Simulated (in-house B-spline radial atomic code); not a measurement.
Mc. Computed with a B-spline radial atomic code. Model: all-electron spherical atom, spin shells full or empty, radial basis limit, no spin-orbit coupling, Breit or QED, empty-state partial waves extrapolated as (l+1/2)^-4, RPA, G0W0 and static COHSEX of the highest shell as one setting changes (uncorrelated shells keep exact exchange).

Without the two-electron picture change, core correlation of heavy ions comes too large.

Given: element Mc; charge 0; filled core Rn; hamiltonian one-electron scalar X2C; mean-field start PBE0; highest l of empty states 9; nuclear rms radius 6.1036 fm; highest mean-field shell 7p up.

Shell: 5f 7 7, 6d 5 5, 7s 1 1, 7p 3 0 (electrons up and down).

```csv
lowest nl shells left uncorrelated,RPA correlation energy (hartree),G0W0 level (eV),G0W0 minus most complete (meV),COHSEX level (eV),linearised minus solved G0W0 (meV)
0,-11.121,-8.3189,0,-9.8059,-39.5
1,-10.626,-8.3189,0,-9.8058,-39.5
2,-10.359,-8.3188,0.1,-9.8058,-39.5
3,-9.6362,-8.3188,0.1,-9.8056,-39.5
4,-9.4219,-8.3188,0.1,-9.8057,-39.5
5,-8.7492,-8.3194,-0.5,-9.8072,-39.5
6,-7.6012,-8.3186,0.3,-9.805,-39.5
7,?,?,?,?,?
8,-6.8146,-8.3214,-2.5,-9.8119,-39.6
9,-5.7493,-8.3188,0.1,-9.8077,-39.5
10,-4.1784,-8.3111,7.8,-9.7929,-39.2
11,-4.0278,-8.3119,7,-9.7958,-39.2
12,-3.5309,-8.3174,1.5,-9.8096,-39.4
13,-2.6375,-8.3092,9.7,-9.7938,-39.1
14,?,?,?,?,?
15,-1.0623,-8.2607,58.2,-9.6962,-37.3
16,-0.72462,-8.2487,70.3,-9.6791,-36.9
17,-0.10811,-8.1023,216.6,-9.2935,-32.5
18,-0.048973,-8.0597,259.2,-9.141,-31.9
```

(1) What follows for lowest nl shells left uncorrelated = 14?

(2) What follows for lowest nl shells left uncorrelated = 7?

## Answers

(1) RPA correlation energy -2.4512 hartree; G0W0 level -8.3245 eV; G0W0 minus most complete -5.6 meV; COHSEX level -9.8218 eV; linearised minus solved G0W0 -39.7 meV.

(2) RPA correlation energy -7.4083 hartree; G0W0 level -8.3191 eV; G0W0 minus most complete -0.2 meV; COHSEX level -9.8061 eV; linearised minus solved G0W0 -39.5 meV.

Run times: 19 timed runs behind this took 2.9 to 33 s of wall time each (median 15 s), on one thread of Arm Neoverse N1. The hosts were shared, so the times are rough.
